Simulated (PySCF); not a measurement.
Start geometry of `C#[N+][BH2-]C#N` from a GFN2-xTB structure with every atom displaced at random (by about 0.01 Å) (Å):
```
atom  x, y, z in Å
C1     1.883    0.094   -0.357
N2     0.796   -0.190   -0.051
B3    -0.584   -0.517    0.315
C4    -1.378    0.726   -0.101
N5    -2.059    1.615   -0.412
H6     2.834    0.398   -0.648
H7    -0.574   -0.670    1.503
H8    -0.864   -1.475   -0.300
```

**Question.** What comes out of this run: PBE0-D3(BJ)/def2-SVP geometry optimisation, gas phase (PySCF 2.14.0)?

**Answer.** 
```
atom  x, y, z in Å
C1     1.9178    0.1938   -0.4107
N2     0.8568   -0.1061   -0.1005
B3    -0.5687   -0.5229    0.3214
C4    -1.5293    0.6656   -0.0516
N5    -2.2368    1.5424   -0.3269
H6     2.9192    0.4766   -0.7035
H7    -0.5012   -0.7255    1.5213
H8    -0.8022   -1.5420   -0.3048
```

The energy falls by 5.0 kcal/mol over 8 energy and gradient evaluations, the largest force component goes from 0.0804 to 2.9e-04 Eh/bohr, and the atoms move by 0.082 Å rms after alignment. The bond that changes most is N2–B3 (ends: nitrogen bonded to B and C; four-coordinate boron), which lengthens by 0.079 Å. Bonds longer at the end by more than 0.005 Å: 5 of 7; shorter: 1. Among the angles that change most is B3–C4–N5, from 175.3° to 180.0°. Rotational constants go from 16732, 3106, 2675 to 16877, 2864, 2498 MHz. The orientation of the end geometry is arbitrary; only internal coordinates are fixed.

The run used 85 basis functions and 59 SCF cycles in all.

PBE0-D3(BJ)/def2-SVP frequencies: not computed here.

The PBE0-D3(BJ)/def2-SVP geometry optimisation behind this (8 atoms in its input) took 14 s on one thread of Arm Neoverse V2, with a peak memory of 0.35 GiB. The host was shared, so the time is rough.
